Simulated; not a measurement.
Values are calculated unless marked as measured or tabulated.
Exchange energies: the exact (Fock) value of the Kohn-Sham orbitals and density-functional approximations, in hartree. Species: No [Rn] 5f14 7s2; Nb8+ [Ar] 3d10 4s2 4p3; Mn [Ar] 3d5 4s2; U69+ [Ar] 3d5. Code: a radial shooting solver on a logarithmic mesh with Libxc functionals. Model: non-relativistic Kohn-Sham, LDA (Slater exchange, Perdew-Wang correlation), spin-polarised, spherical densities, point nucleus. Every spin shell is full or empty, so the densities are truly spherical. Functionals are evaluated on that one density, not self-consistently.

functional        No      Nb8+        Mn      U69+
exact       -511.608  -111.248  -50.8170  -243.534
LDA          -494.47   -105.24   -47.571   -229.55
PBEsol       -503.54   -108.49   -49.427   -237.06
revPBE       -510.51   -110.97   -50.837   -242.72
RPBE         -510.65   -111.04   -50.889   -242.88
PW91         -512.04   -111.23   -50.921   -243.10
PW86         -509.45   -111.18   -51.079   -242.96
AM05         -495.26   -105.74   -47.903   -231.00
SOGGA        -503.51   -108.47   -49.415   -236.98
B86b         -511.74   -111.27   -50.978   -243.24
G96          -514.28   -111.61   -51.038   -244.22
r2SCAN       -510.56   -111.17   -50.885   -243.12
TASK         -503.28   -108.63   -49.434   -238.32
MVS          -511.88   -111.26   -50.833   -243.23

Run times: 4 timed runs behind this took 0.13 to 0.38 s of wall time each, on one thread (processor not recorded).
